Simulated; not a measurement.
The gradient vanishes at this geometry of FH3O2Si2 (drawn as F[SiH]1O[SiH2]O1).

```xyz
8

F      2.3719    -1.1430     0.0000
Si     1.2382     0.0041     0.0000
O     -0.0162    -1.1118     0.0000
Si    -1.2878     0.0199     0.0000
O     -0.0101     1.1447     0.0000
H      2.2926     1.0533     0.0000
H     -2.2899    -1.1070     0.0000
H     -2.2987     1.1397     0.0000
```
Charge 0, spin multiplicity 1.

Q: A frequency calculation with PBE0/def2-TZVP, restricted as run follows. What does it show?

A: Saddle of order 2, 781i, 384i cm⁻¹. Vibrational wavenumbers (cm⁻¹): 781i, 384i, 181, 327, 527, 572, 601, 731, 792, 840, 870, 930 (the lowest ones). The lowest imaginary mode moves mainly H8, H7. Stepping along it and relaxing lowers the energy by 4.06 eV: the bonds are kept (that point against this one: sorted bond angles differing by up to 64°), and the point group is then Cs (minimum).
